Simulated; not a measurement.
Born–Oppenheimer molecular dynamics of FH₆InO₂Si (11 atoms, charge 0, multiplicity 1). It starts at the highest image of a converged band, a first-order saddle point between two minima.

These are results of RKS PBE0/def2-SVP, not measurements.

- ensemble: NVE (velocity Verlet)
- time step: 0.5 fs
- steps asked: 200
- starting velocities drawn for: 100 K
- seed: 10956

Frames 1 fs apart, positions in Å, forces in eV/Å.

Velocities at 0.0 fs (Å/ps):

```
In -0.56 -0.13 -0.23
F 3.38 -0.40 -0.53
O 1.50 2.05 5.41
O 0.38 -1.49 -3.74
H 8.39 9.10 -1.25
Si -0.98 -0.09 -0.26
H 4.65 4.76 -11.17
H -0.45 -2.44 17.48
H -4.25 -5.46 -8.92
H -4.15 4.97 8.10
H -6.14 5.54 12.88
```

```xyz
11
Properties=species:S:1:pos:R:3:forces:R:3 time_fs=0.0 energy_less_start_eV=0.000 T=100
In 0.715 0.627 -0.490 0.00 0.00 0.00
F 1.757 -1.135 0.112 0.00 0.00 0.00
O 0.351 0.616 -2.440 0.00 0.00 0.00
O 1.217 2.202 0.614 0.00 0.00 0.00
H 0.546 -1.252 0.392 0.00 0.00 0.00
Si -1.233 -1.103 0.688 0.00 0.00 0.00
H 0.273 1.513 -2.788 0.00 0.00 0.00
H 1.596 1.940 1.461 0.00 0.00 0.00
H -2.024 0.145 0.394 0.00 0.00 0.00
H -1.849 -2.210 -0.099 0.00 0.00 0.00
H -1.348 -1.343 2.157 0.00 0.00 0.00
11
Properties=species:S:1:pos:R:3:forces:R:3 time_fs=1.0 energy_less_start_eV=0.012 T=90
In 0.714 0.627 -0.490 -0.01 0.01 0.06
F 1.760 -1.136 0.111 -0.04 -0.01 0.01
O 0.353 0.618 -2.434 -0.05 0.35 -0.29
O 1.217 2.201 0.610 0.35 -0.16 0.80
H 0.554 -1.244 0.390 0.01 -0.07 0.02
Si -1.234 -1.103 0.687 0.04 0.09 0.25
H 0.277 1.518 -2.799 0.04 -0.37 0.19
H 1.595 1.938 1.478 -0.34 0.22 -0.77
H -2.028 0.140 0.385 -0.01 0.02 0.01
H -1.853 -2.205 -0.091 -0.03 -0.11 -0.06
H -1.354 -1.338 2.170 0.03 0.03 -0.21
11
Properties=species:S:1:pos:R:3:forces:R:3 time_fs=2.0 energy_less_start_eV=0.031 T=74
In 0.714 0.627 -0.490 -0.03 0.02 0.13
F 1.763 -1.136 0.111 -0.07 -0.01 0.02
O 0.354 0.621 -2.429 -0.09 0.51 -0.51
O 1.218 2.199 0.607 0.51 -0.22 1.20
H 0.563 -1.235 0.389 0.04 -0.13 0.03
Si -1.235 -1.103 0.687 0.08 0.17 0.44
H 0.282 1.518 -2.808 0.06 -0.55 0.30
H 1.591 1.938 1.487 -0.48 0.31 -1.14
H -2.033 0.135 0.376 -0.01 0.04 0.02
H -1.857 -2.202 -0.084 -0.05 -0.20 -0.11
H -1.360 -1.332 2.180 0.05 0.06 -0.37
11
Properties=species:S:1:pos:R:3:forces:R:3 time_fs=3.0 energy_less_start_eV=0.034 T=71
In 0.713 0.627 -0.490 -0.05 0.04 0.19
F 1.767 -1.136 0.110 -0.11 -0.02 0.04
O 0.355 0.623 -2.424 -0.10 0.40 -0.60
O 1.219 2.197 0.605 0.46 -0.14 1.09
H 0.572 -1.228 0.388 0.06 -0.19 0.04
Si -1.236 -1.103 0.687 0.10 0.23 0.55
H 0.288 1.514 -2.814 0.05 -0.46 0.29
H 1.583 1.940 1.486 -0.42 0.27 -1.01
H -2.037 0.130 0.367 -0.02 0.05 0.03
H -1.862 -2.200 -0.077 -0.05 -0.26 -0.14
H -1.365 -1.325 2.187 0.07 0.07 -0.48
11
Properties=species:S:1:pos:R:3:forces:R:3 time_fs=4.0 energy_less_start_eV=0.026 T=78
In 0.713 0.627 -0.491 -0.08 0.05 0.25
F 1.770 -1.137 0.110 -0.14 -0.03 0.05
O 0.357 0.626 -2.420 -0.09 0.07 -0.56
O 1.220 2.196 0.603 0.22 0.05 0.50
H 0.581 -1.223 0.388 0.09 -0.24 0.04
Si -1.237 -1.103 0.687 0.10 0.27 0.56
H 0.294 1.506 -2.818 0.03 -0.13 0.16
H 1.571 1.946 1.475 -0.16 0.10 -0.39
H -2.042 0.125 0.359 -0.02 0.06 0.04
H -1.868 -2.200 -0.072 -0.03 -0.27 -0.15
H -1.370 -1.318 2.190 0.08 0.07 -0.50
11
Properties=species:S:1:pos:R:3:forces:R:3 time_fs=5.0 energy_less_start_eV=0.030 T=75
In 0.712 0.626 -0.491 -0.11 0.06 0.31
F 1.773 -1.137 0.109 -0.18 -0.04 0.07
O 0.358 0.629 -2.416 -0.07 -0.37 -0.46
O 1.221 2.194 0.601 -0.13 0.31 -0.38
H 0.592 -1.220 0.388 0.14 -0.27 0.04
Si -1.238 -1.103 0.688 0.08 0.28 0.46
H 0.300 1.496 -2.820 0.00 0.29 -0.03
H 1.557 1.952 1.461 0.20 -0.14 0.51
H -2.046 0.121 0.351 -0.02 0.05 0.05
H -1.873 -2.203 -0.069 0.01 -0.24 -0.12
H -1.374 -1.311 2.188 0.08 0.06 -0.45
11
Properties=species:S:1:pos:R:3:forces:R:3 time_fs=6.0 energy_less_start_eV=0.044 T=62
In 0.711 0.626 -0.491 -0.15 0.07 0.37
F 1.776 -1.138 0.109 -0.22 -0.07 0.09
O 0.359 0.631 -2.412 -0.07 -0.68 -0.41
O 1.222 2.192 0.599 -0.37 0.51 -1.06
H 0.603 -1.219 0.388 0.19 -0.29 0.03
Si -1.239 -1.102 0.688 0.04 0.28 0.28
H 0.307 1.489 -2.823 -0.01 0.60 -0.16
H 1.545 1.957 1.451 0.46 -0.32 1.22
H -2.051 0.118 0.344 -0.01 0.04 0.06
H -1.879 -2.209 -0.066 0.06 -0.18 -0.07
H -1.377 -1.302 2.181 0.08 0.04 -0.33
11
Properties=species:S:1:pos:R:3:forces:R:3 time_fs=7.0 energy_less_start_eV=0.043 T=64
In 0.711 0.626 -0.491 -0.20 0.06 0.43
F 1.779 -1.138 0.108 -0.25 -0.11 0.12
O 0.361 0.634 -2.408 -0.09 -0.69 -0.50
O 1.224 2.191 0.597 -0.34 0.54 -1.04
H 0.617 -1.222 0.389 0.25 -0.30 0.01
Si -1.240 -1.102 0.689 0.01 0.26 0.02
H 0.313 1.488 -2.827 0.00 0.60 -0.16
H 1.537 1.959 1.453 0.45 -0.31 1.22
H -2.056 0.115 0.337 0.00 0.03 0.07
H -1.884 -2.216 -0.065 0.12 -0.09 -0.01
H -1.379 -1.294 2.172 0.06 0.01 -0.14
11
Properties=species:S:1:pos:R:3:forces:R:3 time_fs=8.0 energy_less_start_eV=0.027 T=77
In 0.710 0.626 -0.491 -0.27 0.05 0.50
F 1.782 -1.139 0.108 -0.28 -0.16 0.15
O 0.362 0.635 -2.405 -0.12 -0.40 -0.75
O 1.224 2.190 0.594 -0.06 0.40 -0.31
H 0.632 -1.227 0.389 0.32 -0.30 -0.01
Si -1.240 -1.101 0.690 -0.02 0.25 -0.28
H 0.320 1.492 -2.832 0.02 0.31 -0.01
H 1.534 1.958 1.466 0.18 -0.13 0.51
H -2.062 0.112 0.330 0.00 0.01 0.07
H -1.887 -2.224 -0.063 0.18 0.00 0.05
H -1.381 -1.285 2.161 0.05 -0.02 0.07
11
Properties=species:S:1:pos:R:3:forces:R:3 time_fs=9.0 energy_less_start_eV=0.025 T=79
In 0.709 0.626 -0.491 -0.35 0.03 0.57
F 1.785 -1.139 0.108 -0.31 -0.23 0.19
O 0.363 0.637 -2.402 -0.14 0.00 -1.05
O 1.225 2.189 0.591 0.29 0.22 0.63
H 0.651 -1.235 0.390 0.40 -0.28 -0.04
Si -1.241 -1.101 0.690 -0.04 0.25 -0.56
H 0.326 1.499 -2.838 0.04 -0.10 0.21
H 1.532 1.956 1.484 -0.14 0.10 -0.41
H -2.067 0.110 0.325 0.00 -0.01 0.08
H -1.889 -2.232 -0.061 0.23 0.07 0.10
H -1.383 -1.277 2.151 0.03 -0.05 0.29
11
Properties=species:S:1:pos:R:3:forces:R:3 time_fs=10.0 energy_less_start_eV=0.033 T=73
In 0.709 0.626 -0.491 -0.46 0.03 0.63
F 1.787 -1.140 0.108 -0.31 -0.32 0.23
O 0.364 0.639 -2.399 -0.16 0.30 -1.28
O 1.226 2.189 0.588 0.52 0.11 1.28
H 0.674 -1.246 0.390 0.49 -0.26 -0.07
Si -1.242 -1.100 0.690 -0.05 0.27 -0.78
H 0.333 1.505 -2.841 0.06 -0.39 0.36
H 1.528 1.954 1.498 -0.35 0.25 -1.04
H -2.072 0.107 0.320 -0.01 -0.03 0.09
H -1.889 -2.239 -0.058 0.26 0.12 0.13
H -1.384 -1.269 2.143 0.01 -0.08 0.46
11
Properties=species:S:1:pos:R:3:forces:R:3 time_fs=11.0 energy_less_start_eV=0.023 T=81
In 0.708 0.626 -0.491 -0.59 0.03 0.68
F 1.790 -1.141 0.108 -0.28 -0.43 0.27
O 0.365 0.640 -2.398 -0.15 0.36 -1.37
O 1.227 2.188 0.586 0.58 0.11 1.43
H 0.702 -1.259 0.389 0.57 -0.23 -0.09
Si -1.243 -1.100 0.690 -0.05 0.32 -0.90
H 0.340 1.508 -2.841 0.06 -0.45 0.39
H 1.522 1.955 1.502 -0.38 0.28 -1.18
H -2.077 0.104 0.316 -0.03 -0.04 0.09
H -1.887 -2.245 -0.053 0.26 0.14 0.14
H -1.385 -1.261 2.140 0.01 -0.09 0.54
```

Of the whole run (100 fs, mean temperature of the second half 715 K): The conserved energy stayed within 0.17 meV per atom of its start (net change -0.1 meV per atom), so the integration is sound. The system heated up, since it started high on the potential surface and ran downhill. A run of 0.1 ps of so small a system gives no equilibrium averages. The orbitals stay closed-shell, which can raise the energy where a bond breaks towards radicals; this wasn't checked here.

The run took 23 min on 2 threads of Arm Neoverse N1 (shared host), peak memory 0.28 GiB.
